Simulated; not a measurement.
Nudged elastic band run: ClF₄HTa

Input:

```yaml
crystal:
  periodic: [false, false, false]
  atoms:
    - { symbol: Ta, position_ang: [-0.218304, 0.0, 0.03513] }
    - { symbol: F, position_ang: [1.633298, 0.0, -0.004946] }
    - { symbol: Cl, position_ang: [-0.212574, 0.0, 2.362801] }
    - { symbol: F, position_ang: [-0.226207, 0.0, -1.843858] }
    - { symbol: F, position_ang: [-1.14324, 1.604636, 0.003652] }
    - { symbol: F, position_ang: [-1.14324, -1.604636, 0.003652] }
    - { symbol: H, position_ang: [4.960268, 0.0, -0.016431] }
magnetization:
  spin_polarized: true
  initial_magnetization: 1
basis:
  gaussian: { orbitals: def2-SVP }
hamiltonian:
  xc: pbe0
neb:
  order_check: false
  images: 5
  f_tol: 0.05
  max_iterations: 60
  final_atoms:
    - { symbol: Ta, position_ang: [-0.17208544, 0.1570894, -0.05291095] }
    - { symbol: F, position_ang: [2.17975155, -0.48901405, -0.34365362] }
    - { symbol: Cl, position_ang: [0.83356366, 0.56590319, 2.03496054] }
    - { symbol: F, position_ang: [0.0571164, 0.53227688, -1.86792607] }
    - { symbol: F, position_ang: [-1.61061981, 1.31583045, 0.23403526] }
    - { symbol: F, position_ang: [-0.12466983, -1.72381278, 0.00469496] }
    - { symbol: H, position_ang: [2.48694447, -0.35827309, 0.53079988] }
  initial_path:
    images:
      - { positions_ang: [[-0.218304, 0.0, 0.03513], [1.633298, 0.0, -0.004946], [-0.212574, 0.0, 2.362801], [-0.226207, 0.0, -1.843858], [-1.14324, 1.604636, 0.003652], [-1.14324, -1.604636, 0.003652], [4.960268, 0.0, -0.016431]] }
      - { positions_ang: [[-0.1455233, 0.0, 0.02333459], [1.81554462, 0.0, -0.00302565], [-0.14210788, 0.0, 2.39844849], [-0.15047583, 0.0, -1.87265733], [-1.08381392, 1.62689067, 0.00219119], [-1.08381392, -1.62689067, 0.00219119], [4.44019123, 0.0, -0.01048248]] }
      - { positions_ang: [[-0.07274259, 0.0, 0.01153919], [1.99779123, 0.0, -0.00110531], [-0.07164177, 0.0, 2.43409599], [-0.07474465, 0.0, -1.90145666], [-1.02438785, 1.64914533, 0.00073038], [-1.02438785, -1.64914533, 0.00073038], [3.92011447, 0.0, -0.00453397]] }
      - { positions_ang: [[3.811e-05, 0.0, -0.00025622], [2.18003785, 0.0, 0.00081504], [-0.00117565, 0.0, 2.46974348], [0.00098652, 0.0, -1.93025599], [-0.96496177, 1.6714, -0.00073043], [-0.96496177, -1.6714, -0.00073043], [3.4000377, 0.0, 0.00141455]] }
      - { positions_ang: [[-0.0573364, 0.05236313, -0.0178078], [2.17994242, -0.16300468, -0.11400785], [0.27707079, 0.1886344, 2.32481583], [0.01969648, 0.17742563, -1.90947935], [-1.18018112, 1.55287682, 0.0775248], [-0.68486446, -1.68887093, 0.00107804], [3.09567329, -0.11942436, 0.17787632]] }
      - { positions_ang: [[-0.11471092, 0.10472627, -0.03535937], [2.17984698, -0.32600937, -0.22883073], [0.55531722, 0.37726879, 2.17988819], [0.03840644, 0.35485125, -1.88870271], [-1.39540046, 1.43435364, 0.15578003], [-0.40476714, -1.70634185, 0.0028865], [2.79130888, -0.23884873, 0.3543381]] }
      - { positions_ang: [[-0.17208544, 0.1570894, -0.05291095], [2.17975155, -0.48901405, -0.34365362], [0.83356366, 0.56590319, 2.03496054], [0.0571164, 0.53227688, -1.86792607], [-1.61061981, 1.31583045, 0.23403526], [-0.12466983, -1.72381278, 0.00469496], [2.48694447, -0.35827309, 0.53079988]] }
```

Launched with:

```bash
$ dft run input.yaml --threads 4 --pin off --max-ram 5120MiB --backend cpu --events-out ev --progress --plain --runs-dir out
```

Output, in part (warnings, iteration lines):

```
NEB end point (image 0): max|allowed force component| = 1.117e-2 eV/Å (the criterion of neb.relax_end_points is 1.000e-2)
NEB end point (image 6): max|allowed force component| = 2.674e-2 eV/Å (the criterion of neb.relax_end_points is 1.000e-2)
NEB iter   1: max|band force component| = 4.760e0 eV/Å  barrier→ = 1.6996 eV  barrier← = 2.1438 eV  Δτ_max = 0.2000 Å  (496 SCF iters)
NEB iter   2: max|band force component| = 1.957e0 eV/Å  barrier→ = 1.1681 eV  barrier← = 1.6123 eV  Δτ_max = 0.2000 Å  (231 SCF iters)
NEB iter   3: max|band force component| = 2.273e0 eV/Å  barrier→ = 0.9592 eV  barrier← = 1.4034 eV  Δτ_max = 0.1006 Å  (218 SCF iters)
NEB iter   4: max|band force component| = 1.824e0 eV/Å  barrier→ = 0.5577 eV  barrier← = 1.0020 eV  Δτ_max = 0.1720 Å  (210 SCF iters)
NEB iter   5: max|band force component| = 6.097e-1 eV/Å  barrier→ = 0.2092 eV  barrier← = 0.6534 eV  CI = image 2  Δτ_max = 0.2000 Å  (200 SCF iters)
NEB iter   6: max|band force component| = 1.858e0 eV/Å  barrier→ = 0.4580 eV  barrier← = 0.9022 eV  CI = image 2  Δτ_max = 0.1005 Å  (197 SCF iters)
NEB iter   7: max|band force component| = 2.312e0 eV/Å  barrier→ = 0.6669 eV  barrier← = 1.1111 eV  CI = image 2  Δτ_max = 0.1481 Å  (194 SCF iters)
NEB iter   8: max|band force component| = 2.025e0 eV/Å  barrier→ = 1.0169 eV  barrier← = 1.4611 eV  CI = image 2  Δτ_max = 0.2000 Å  (208 SCF iters)
NEB iter   9: max|band force component| = 3.269e-1 eV/Å  barrier→ = 1.1197 eV  barrier← = 1.5639 eV  CI = image 2  Δτ_max = 0.1260 Å  (219 SCF iters)
NEB iter  10: max|band force component| = 3.769e-1 eV/Å  barrier→ = 1.0914 eV  barrier← = 1.5356 eV  CI = image 2  Δτ_max = 0.0628 Å  (213 SCF iters)
NEB iter  11: max|band force component| = 3.439e-1 eV/Å  barrier→ = 1.0727 eV  barrier← = 1.5169 eV  CI = image 2  Δτ_max = 0.1254 Å  (211 SCF iters)
NEB iter  12: max|band force component| = 2.256e-1 eV/Å  barrier→ = 1.0396 eV  barrier← = 1.4838 eV  CI = image 2  Δτ_max = 0.2000 Å  (212 SCF iters)
NEB iter  13: max|band force component| = 1.805e-1 eV/Å  barrier→ = 0.9925 eV  barrier← = 1.4367 eV  CI = image 2  Δτ_max = 0.0998 Å  (218 SCF iters)
NEB iter  14: max|band force component| = 2.057e-1 eV/Å  barrier→ = 0.9672 eV  barrier← = 1.4114 eV  CI = image 2  Δτ_max = 0.1003 Å  (214 SCF iters)
NEB iter  15: max|band force component| = 1.805e-1 eV/Å  barrier→ = 0.9408 eV  barrier← = 1.3850 eV  CI = image 2  Δτ_max = 0.1004 Å  (215 SCF iters)
NEB iter  16: max|band force component| = 3.323e-1 eV/Å  barrier→ = 0.9135 eV  barrier← = 1.3578 eV  CI = image 2  Δτ_max = 0.0501 Å  (214 SCF iters)
NEB iter  17: max|band force component| = 2.585e-1 eV/Å  barrier→ = 0.8989 eV  barrier← = 1.3431 eV  CI = image 2  Δτ_max = 0.0939 Å  (218 SCF iters)
NEB iter  18: max|band force component| = 2.462e-1 eV/Å  barrier→ = 0.8667 eV  barrier← = 1.3109 eV  CI = image 2  Δτ_max = 0.0973 Å  (231 SCF iters)
NEB iter  19: max|band force component| = 4.612e-1 eV/Å  barrier→ = 0.8141 eV  barrier← = 1.2583 eV  CI = image 2  Δτ_max = 0.0994 Å  (213 SCF iters)
NEB iter  20: max|band force component| = 8.943e-1 eV/Å  barrier→ = 0.7131 eV  barrier← = 1.1573 eV  CI = image 2  Δτ_max = 0.0995 Å  (217 SCF iters)
NEB iter  21: max|band force component| = 1.409e0 eV/Å  barrier→ = 0.5458 eV  barrier← = 0.9901 eV  CI = image 2  Δτ_max = 0.2000 Å  (224 SCF iters)
NEB iter  22: max|band force component| = 1.600e0 eV/Å  barrier→ = 0.1627 eV  barrier← = 0.6069 eV  CI = image 2  Δτ_max = 0.0997 Å  (215 SCF iters)
NEB iter  23: max|band force component| = 5.213e0 eV/Å  barrier→ = 0.0007 eV  barrier← = 0.4450 eV  CI = image 1  Δτ_max = 0.1007 Å  (221 SCF iters)
NEB iter  24: max|band force component| = 1.046e0 eV/Å  barrier→ = 0.0295 eV  barrier← = 0.4738 eV  CI = image 2  Δτ_max = 0.1998 Å  (216 SCF iters)
NEB iter  25: max|band force component| = 4.427e0 eV/Å  barrier→ = -0.0001 eV  barrier← = 0.4442 eV  CI = image 1  Δτ_max = 0.1007 Å  (228 SCF iters)
NEB iter  26: max|band force component| = 3.607e0 eV/Å  barrier→ = -0.0006 eV  barrier← = 0.4437 eV  CI = image 1  Δτ_max = 0.2000 Å  (211 SCF iters)
NEB iter  27: max|band force component| = 2.944e0 eV/Å  barrier→ = 0.1065 eV  barrier← = 0.5507 eV  CI = image 2  Δτ_max = 0.2000 Å  (242 SCF iters)
NEB iter  28: max|band force component| = 1.300e0 eV/Å  barrier→ = 0.1681 eV  barrier← = 0.6123 eV  CI = image 2  Δτ_max = 0.2000 Å  (236 SCF iters)
NEB iter  29: max|band force component| = 9.489e-1 eV/Å  barrier→ = 0.1334 eV  barrier← = 0.5777 eV  CI = image 2  Δτ_max = 0.2000 Å  (219 SCF iters)
NEB iter  30: max|band force component| = 1.834e0 eV/Å  barrier→ = 0.3064 eV  barrier← = 0.7506 eV  CI = image 2  Δτ_max = 0.1992 Å  (219 SCF iters)
NEB iter  31: max|band force component| = 1.591e0 eV/Å  barrier→ = 0.5886 eV  barrier← = 1.0329 eV  CI = image 2  Δτ_max = 0.1953 Å  (207 SCF iters)
NEB iter  32: max|band force component| = 7.361e-1 eV/Å  barrier→ = 0.4739 eV  barrier← = 0.9181 eV  CI = image 2  Δτ_max = 0.2000 Å  (202 SCF iters)
NEB iter  33: max|band force component| = 5.214e-1 eV/Å  barrier→ = 0.3907 eV  barrier← = 0.8349 eV  CI = image 2  Δτ_max = 0.2000 Å  (203 SCF iters)
NEB iter  34: max|band force component| = 3.238e-1 eV/Å  barrier→ = 0.3693 eV  barrier← = 0.8135 eV  CI = image 2  Δτ_max = 0.1994 Å  (196 SCF iters)
NEB iter  35: max|band force component| = 3.734e-1 eV/Å  barrier→ = 0.3594 eV  barrier← = 0.8036 eV  CI = image 2  Δτ_max = 0.2000 Å  (190 SCF iters)
NEB iter  36: max|band force component| = 6.896e-1 eV/Å  barrier→ = 0.3551 eV  barrier← = 0.7993 eV  CI = image 2  Δτ_max = 0.2000 Å  (191 SCF iters)
NEB iter  37: max|band force component| = 8.370e-1 eV/Å  barrier→ = 0.3541 eV  barrier← = 0.7983 eV  CI = image 2  Δτ_max = 0.1015 Å  (190 SCF iters)
NEB iter  38: max|band force component| = 8.760e-1 eV/Å  barrier→ = 0.3536 eV  barrier← = 0.7978 eV  CI = image 2  Δτ_max = 0.2000 Å  (194 SCF iters)
NEB iter  39: max|band force component| = 1.026e0 eV/Å  barrier→ = 0.3534 eV  barrier← = 0.7977 eV  CI = image 2  Δτ_max = 0.0972 Å  (201 SCF iters)
NEB iter  40: max|band force component| = 8.049e-1 eV/Å  barrier→ = 0.3534 eV  barrier← = 0.7976 eV  CI = image 2  Δτ_max = 0.0989 Å  (189 SCF iters)
NEB iter  41: max|band force component| = 2.958e-1 eV/Å  barrier→ = 0.3534 eV  barrier← = 0.7976 eV  CI = image 2  Δτ_max = 0.1814 Å  (187 SCF iters)
NEB iter  42: max|band force component| = 4.179e-1 eV/Å  barrier→ = 0.3534 eV  barrier← = 0.7976 eV  CI = image 2  Δτ_max = 0.1013 Å  (189 SCF iters)
NEB iter  43: max|band force component| = 3.121e-1 eV/Å  barrier→ = 0.3534 eV  barrier← = 0.7976 eV  CI = image 2  Δτ_max = 0.0995 Å  (182 SCF iters)
NEB iter  44: max|band force component| = 9.319e-2 eV/Å  barrier→ = 0.3534 eV  barrier← = 0.7976 eV  CI = image 2  Δτ_max = 0.1981 Å  (182 SCF iters)
NEB iter  45: max|band force component| = 3.781e-1 eV/Å  barrier→ = 0.3534 eV  barrier← = 0.7976 eV  CI = image 2  Δτ_max = 0.1008 Å  (188 SCF iters)
NEB iter  46: max|band force component| = 7.565e-2 eV/Å  barrier→ = 0.3534 eV  barrier← = 0.7976 eV  CI = image 2  Δτ_max = 0.2000 Å  (181 SCF iters)
NEB iter  47: max|band force component| = 2.105e-1 eV/Å  barrier→ = 0.3534 eV  barrier← = 0.7976 eV  CI = image 2  Δτ_max = 0.1006 Å  (183 SCF iters)
NEB iter  48: max|band force component| = 1.669e-1 eV/Å  barrier→ = 0.3534 eV  barrier← = 0.7976 eV  CI = image 2  Δτ_max = 0.1008 Å  (172 SCF iters)
NEB iter  49: max|band force component| = 2.202e-1 eV/Å  barrier→ = 0.3534 eV  barrier← = 0.7976 eV  CI = image 2  Δτ_max = 0.0504 Å  (173 SCF iters)
NEB iter  50: max|band force component| = 8.509e-1 eV/Å  barrier→ = 0.3534 eV  barrier← = 0.7976 eV  CI = image 2  Δτ_max = 0.0250 Å  (176 SCF iters)
NEB iter  51: max|band force component| = 1.087e-1 eV/Å  barrier→ = 0.3534 eV  barrier← = 0.7976 eV  CI = image 2  Δτ_max = 0.0505 Å  (184 SCF iters)
NEB iter  52: max|band force component| = 2.000e-1 eV/Å  barrier→ = 0.3534 eV  barrier← = 0.7976 eV  CI = image 2  Δτ_max = 0.0251 Å  (178 SCF iters)
NEB iter  53: max|band force component| = 2.137e-1 eV/Å  barrier→ = 0.3534 eV  barrier← = 0.7976 eV  CI = image 2  Δτ_max = 0.0250 Å  (182 SCF iters)
NEB iter  54: max|band force component| = 2.381e-1 eV/Å  barrier→ = 0.3534 eV  barrier← = 0.7976 eV  CI = image 2  Δτ_max = 0.0499 Å  (182 SCF iters)
NEB iter  55: max|band force component| = 3.035e-1 eV/Å  barrier→ = 0.3534 eV  barrier← = 0.7976 eV  CI = image 2  Δτ_max = 0.0502 Å  (178 SCF iters)
NEB iter  56: max|band force component| = 3.982e-1 eV/Å  barrier→ = 0.3534 eV  barrier← = 0.7976 eV  CI = image 2  Δτ_max = 0.0501 Å  (182 SCF iters)
NEB iter  57: max|band force component| = 3.049e-1 eV/Å  barrier→ = 0.3534 eV  barrier← = 0.7976 eV  CI = image 2  Δτ_max = 0.0998 Å  (178 SCF iters)
NEB iter  58: max|band force component| = 1.680e-1 eV/Å  barrier→ = 0.3534 eV  barrier← = 0.7976 eV  CI = image 2  Δτ_max = 0.2000 Å  (173 SCF iters)
NEB iter  59: max|band force component| = 1.894e0 eV/Å  barrier→ = 0.3534 eV  barrier← = 0.7976 eV  CI = image 2  Δτ_max = 0.0997 Å  (186 SCF iters)
NEB iter  60: max|band force component| = 1.008e0 eV/Å  barrier→ = 0.3534 eV  barrier← = 0.7976 eV  CI = image 2  Δτ_max = 0.0952 Å  (178 SCF iters)
Error: NEB band did not converge after 60 iterations: max|band force component| = 1.01e0 eV/Å (threshold 5.0e-2); raise `neb.max_iterations` in a new run, which can start from the last band evaluated (`neb.initial_path`, with `crystal.atoms` and `neb.final_atoms` set to its first and last images), …
```

It did not converge within its limit. The band didn't meet its force threshold, so its energies are provisional: the largest band force was still 1.01 eV/Å, and over the last iterations the top stayed at 0.35 eV. Neighbouring images lie up to 3.9 Å apart, so the band is torn or far too coarse. Inner images lie below an end point, which means an intermediate or an end that isn't the lowest structure nearby.

Final band (atoms are numbered from 1 in the order of the input):

| image | path coordinate (Å) | energy (eV) | F2–H7 (Å) |
| --- | --- | --- | --- |
| 0 | 0.00 | 0.00 | 3.33 |
| 1 | 2.94 | -0.01 | 3.47 |
| 2 | 5.87 | 0.35 | 3.11 |
| 3 | 9.80 | -0.55 | 4.79 |
| 4 | 13.73 | -0.40 | 1.70 |
| 5 | 17.64 | -0.25 | 0.95 |
| 6 | 21.46 | -0.44 | 0.94 |

The run took 19 min on 4 threads of Arm Neoverse V1 (shared host), peak memory 0.45 GiB.
